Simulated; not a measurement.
`C[O][In]([Cl])[Br]` + H₂ → `C[O][InH][Cl]` + HBr at 600 K and 1 bar (hydrogenolysis of the In–Br bond).

Isolated molecules relaxed with PBE0-D4/def2-TZVP; ΔE leaves out vibrations. CBS: MP2 limit from def2 TZ/QZ plus the TZ coupled-cluster correction, frozen cores. This one scheme is used for every species. Elements past krypton have def2 core potentials. For Br, In outer-core shells are correlated without core-valence functions, which leaves a few kJ/mol of doubt a bond. Scalar relativity is left out up to krypton. Each species was taken in one conformer, which may not be the lowest.

```json
{"species": "`C[O][In]([Cl])[Br]`", "CCSD(T)/CBS energy (Eh)": "-3338.04885", "H − E (kJ/mol)": "172.9", "S (J/(mol·K))": "496.7"}
{"species": "H₂", "CCSD(T)/CBS energy (Eh)": "-1.17544", "H − E (kJ/mol)": "43.9", "S (J/(mol·K))": "150.8"}
{"species": "`C[O][InH][Cl]`", "CCSD(T)/CBS energy (Eh)": "-765.26650", "H − E (kJ/mol)": "180.2", "S (J/(mol·K))": "432.6"}
{"species": "HBr", "CCSD(T)/CBS energy (Eh)": "-2573.91920", "H − E (kJ/mol)": "33.5", "S (J/(mol·K))": "219.1"}
```

H − E and S are ideal-gas, rigid-rotor, harmonic terms from PBE0-D4/def2-TZVP, for one conformer and one mirror image of each species. For small species the MP2-based limit differs from directly extrapolated CCSD(T) by up to some mEh (0.8 for H₂); such offsets cancel only in part. 1 Eh = 2625.50 kJ/mol, R = 8.31446 J/(mol·K).

Task: By hand: ΔE, ΔH, ΔS and ΔG.

Result: ΔE = (-765.26650) + (-2573.91920) − (-3338.04885) − (-1.17544) = 0.03859 Eh = 101.3 kJ/mol. Δ(H − E) = 180.2 + 33.5 − 172.9 − 43.9 = -3.1, so ΔH = 98.2 kJ/mol. ΔS = 432.6 + 219.1 − 496.7 − 150.8 = 4.2 J/(mol·K). ΔG = 98.2 − 600 × (4.2)/1000 = 95.7 kJ/mol.

Task: By hand: the equilibrium constant, and the temperature at which ΔG would vanish if ΔH and ΔS stayed fixed.

Result: log₁₀ K = −ΔG/(RT ln 10) = -8.3. ΔG = 0 at ΔH/ΔS = 23381 K, far beyond where these terms or the molecules hold.

The number of gas molecules stays the same, so ΔS is small and ΔH decides. A doubt of 5 kJ/mol in ΔE shifts log₁₀ K by 0.4 here. Other conformers and mirror images would add mixing entropy, several J/(mol·K) or more a flexible species. Modes under 60 cm⁻¹, often nearly free rotors, make the harmonic entropy too high. These are equilibria of isolated gas molecules and say nothing of rates. Largest T1 diagnostic: 0.016 (customary marks: 0.02 for closed shells, 0.045 for open ones).

Wall-clock times of runs on species here (2 to 8 atoms): PBE0-D4/def2-TZVP relaxation (4 runs), 0.15 to 37 s each on 2 to 4 threads, plus one NVIDIA H100 GPU for one of the runs; PBE0-D4/def2-TZVP vibrational analysis (4 runs), 0.15 s to 2.7 min each on 2 to 4 threads, plus one NVIDIA H100 GPU for one of the runs. The processor was AMD EPYC 7R13 (where recorded). Some hosts and some GPUs were shared with other jobs. The program was a development build.
